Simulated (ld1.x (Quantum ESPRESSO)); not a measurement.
## PBE PAW dataset for Dy, scalar-relativistic all-electron reference.

| Quantity | Value |
| --- | --- |
| Element | Dy |
| Generator | ld1.x (Quantum ESPRESSO) 7.5 |
| Type | PAW |
| Functional | PBE |
| Relativity | scalar-relativistic |
| Frozen core | [Kr] 4d10 4f9 |
| Valence charge | 11 |
| Reference configuration | 5s2 5p6 5d1 6s2 6p0 |
| Partial waves | 5s (bound): rcut 1.90, rcutus 2.45 bohr; 6s (bound): rcut 1.90, rcutus 2.45 bohr; 5p (bound): rcut 2.10, rcutus 2.70 bohr; 6p (bound, empty): rcut 2.10, rcutus 2.70 bohr; 5d (bound): rcut 2.75, rcutus 2.90 bohr; 5d channel at 0.8 Ry: rcut 2.75, rcutus 2.90 bohr |
| Local potential | all-electron potential smoothed inside 2.00 bohr (lloc = -1) |
| Core correction | a·sin(br)/r model core, default radius (core density twice the valence density) |
| Augmentation charge | BESSEL, radius 1.45 bohr |

All-electron outer shells of the reference configuration (PBE, scalar-relativistic, ld1.x):

```tsv
shell	level (eV)	outermost node (bohr)	outermost maximum (bohr)
4d	-160.08	0.26	0.53
5s	-52.83	0.63	1.14
5p	-28.51	0.67	1.30
4f	-9.19	–	0.53
6s	-4.26	1.54	3.31
5d	-2.31	0.76	1.91
6p	-1.33	1.86	4.47
```

Results:

| Item | Value |
| --- | --- |
| Configuration tests | test run stopped at test 3 of 7 (negative rho) |
| Lowest eigenvalue of the overlap operator | -0.35 (p channel); it is negative, so in a basis up to 400 Ry S is not positive definite and the file is unfit for use |

The ghost test of this file was not conclusive. Its overlap operator is not positive definite in a basis up to 400 Ry (lowest eigenvalue p -0.35), so the file is unfit for use: the generalised eigenproblem breaks down once the basis is large enough, and its test numbers describe a broken file.

Generation and tests took about 1.8 s on one core of a shared server CPU.
